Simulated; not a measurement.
Job for the program: R-wB97X-V/cc-pVTZ on BFH2 (SMILES BF), a point of a bond scan (R = 1.321 Å).

Input:
```yaml
crystal:
  periodic: [false, false, false]
  atoms:
    - {symbol: B, position_ang: [-0.09665943, -0.34946881, -0.56788092]}
    - {symbol: H, position_ang: [-1.20053317, -0.38394530, -1.01906350]}
    - {symbol: H, position_ang: [0.84753501, -0.89230724, -1.05482534]}
    - {symbol: F, position_ang: [0.09292170, 0.33595518, 0.54592149]}
basis:
  gaussian:
    orbitals: cc-pVTZ
    pivot_positions_ang: [[-0.09665943, -0.34946881, -0.56788092], [-1.20053317, -0.38394530, -1.01906350], [0.84753501, -0.89230724, -1.05482534], [0.09292170, 0.33595518, 0.54592149]]
hamiltonian:
  xc: {name: wB97X-V}
scf: {lower_state_search: off}
output: {orbitals: {seedname: ./end}}
```

It printed:

```
WARN dft: RAYON_NUM_THREADS=1 ignored (pool sized by the plan → 1); use --threads N
Functional definition: wB97X-V
these checks for a lower state are left out or cut short: stability, starts, cluster_reference, orbital_swaps, neighbouring_geometries, increment
integrals: 0.02 GiB planned
478 factors; their error is unknown
integrals: 0.05 GiB planned
120 factors; integrals over basis functions are off by at most 2.8e-6 eV
mean field: 0.23 GiB planned
mean field evaluation 1: about -3425.7978 eV, gradient 2.5e1 eV
mean field evaluation 2: about -3425.7487 eV, gradient 2.9e1 eV
mean field evaluation 4: about -3426.7615 eV, gradient 1.6e-1 eV
mean field evaluation 8: about -3426.7539 eV, gradient 3.3e-2 eV
mean field evaluation 16: about -3426.7539 eV, gradient 4.7e-7 eV
mean field -3426.75392548 eV, -125.9308840241 hartree, gradient 4.7e-7 eV, S^2 0.000000; 0 other end points of the search recorded, 0 dependent functions left out
reference -3426.75392405 eV, -125.9308839715 hartree; 8, 8 occupied and 80, 80 virtual orbitals, 478 factors
Total energy: -3426.75392405 eV, -125.9308839715 hartree
Checks for a lower state left out: stability, starts, cluster_reference, orbital_swaps, neighbouring_geometries, increment
```

The run converged.

Cost: very roughly 0.9 core-seconds.
